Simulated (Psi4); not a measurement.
The Psi4 input:
```
memory 2 GB

molecule mol {
1 3
Cl    0.000000    0.000000    0.000000
}

set {
  basis def2-svp
  reference uhf
}

energy('mp2')
print_variables()
```

Question: Predict the SCF-reference <S^2> from MP2/def2-SVP (Psi4 1.11).

Answer: 2.006

Question: What MP2 correlation energy does MP2/def2-SVP give?

Answer: -0.0972 Eh

Question: Give the total energy at the level MP2/def2-SVP.

Answer: -458.9834 Eh

These values belong to the state on which the SCF converged, which isn't shown to be the lowest.
